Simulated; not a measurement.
# A rate constant, worked out

An elementary step of CH5BClN, singlet (CH₅BClN ([CH3][B]([NH2])[Cl]) → CH₂BCl ([CH2][B][Cl]) + NH₃ (still joined by a long B–N bond); B–N, C–H broken or loosened, N–H formed or tightened). The start structure is the reactant molecule, and the electronic barrier above it is 3.506 eV by CCSD(T) at an estimated basis limit (MP2 extrapolated from triple and quadruple zeta, plus CCSD(T) − MP2 in triple zeta). Program: an electronic-structure code. Basis: def2-TZVPP and def2-QZVPP. Cores are frozen in the correlated methods. Extrapolation: Hartree–Fock as exp(−7.88 √X), correlation as X^−2.97. Harmonic wavenumbers at PBE0-D4/def2-TZVP, in cm⁻¹:

Start: 120, 285, 337, 422, 532, 606, 609, 854, 865, 897, 1157, 1324, 1391, 1452, 1471, 1631, 3047, 3117, 3129, 3623, 3726.

Saddle: 1673i, 228, 294, 367, 488, 636, 656, 761, 805, 827, 932, 1061, 1289, 1381, 1482, 1551, 1840, 3130, 3221, 3552, 3660.

**Question.** Work out the transition-state-theory rate constant at 600 K from these numbers alone (harmonic vibrations; rotation, path degeneracy and anharmonicity left out), and the Wigner tunnelling factor. Use 1 cm⁻¹ = 1.2398 × 10⁻⁴ eV and k_B = 8.617 × 10⁻⁵ eV/K.

**Answer.** Zero-point energies, half the sums: start 30595/2 cm⁻¹ = 1.8966 eV; saddle, real modes only, 28161/2 cm⁻¹ = 1.7458 eV.
Barrier with zero-point energy: 3.506 + 1.7458 − 1.8966 = 3.3552 eV.
k_BT = 0.05170 eV, so the barrier is 64.89 k_BT.
Vibrational partition functions from the zero-point level, ln q = −Σ ln(1 − exp(−hν/k_BT)): start 4.612, saddle 3.758.
k = (k_BT/h) exp(ln q‡ − ln q) exp(−E0/k_BT), with log₁₀(k_BT/h in s⁻¹) = 13.10: log₁₀ k = 13.10 + (-0.854 − 64.89)/2.3026 = -15.45, so k ≈ 4 × 10^(-16) s⁻¹.
Wigner factor: 1 + (hν‡/k_BT)²/24 = 1 + (4.01)²/24 = 1.67, too large for this simple formula to be trusted. A change of 1 kcal/mol (0.043 eV) in the barrier would change k by a factor of 2.3 at this temperature.

No T1 diagnostic of these runs exceeds 0.012.

Labels in which every atom is bracketed show which atoms are joined, not bond orders.

For scale, one of the runs: CCSD(T)/def2-TZVPP, 205 basis functions, launched by `dft run in.yaml --threads 4 --pin off --events-out ev --progress --plain --max-ram 9574MiB`. The run took 40 s on 4 CPU threads of an Arm Neoverse V1 (shared host), with 2.7 GiB of host memory at its peak.
